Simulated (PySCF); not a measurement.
How methods differ on the ionisation energy of Ds⁹⁶⁺

Ds⁹⁶⁺ [Ne] 3s2 3p2 (3P) → Ds⁹⁷⁺ [Ne] 3s2 3p1 (2P), as a difference of total energies. Computed with PySCF 2.14 in an even-tempered Gaussian basis (16 s from 41 bohr⁻², ratio 2.5; 10 p from 54 bohr⁻², ratio 2.5; 4 d from 200 bohr⁻², ratio 2.7; 4 f from 300 bohr⁻², ratio 2.7), with the non-relativistic Hamiltonian (point nucleus). Correlated levels: outer shells: 1s2 frozen; virtual orbitals above 40 to 60 times the deepest correlated orbital energy dropped. The calculations carry no spin-orbit coupling.

```
                method  ionisation energy (eV)
                   UHF                 15040.8
                   LDA                 15042.2
                   PBE                 15044.2
                  PBE0                 15043.7
                r2SCAN                 15043.8
                  BP86                 15045.4
                  MN15                 15067.0
    MP2 (outer shells)                 15040.1
SCS-MP2 (outer shells)                 15039.6
```

Spin-orbit coupling is strong in these open shells (close to jj coupling). The scalar numbers leave it out and a first-order estimate fails, so it can dominate the gap to the real levels.

The gap to the reference is mostly relativistic.

For comparison: 18400 ± 400 eV (theoretical estimate listed by NIST; NIST Atomic Spectra Database, ionization energies).
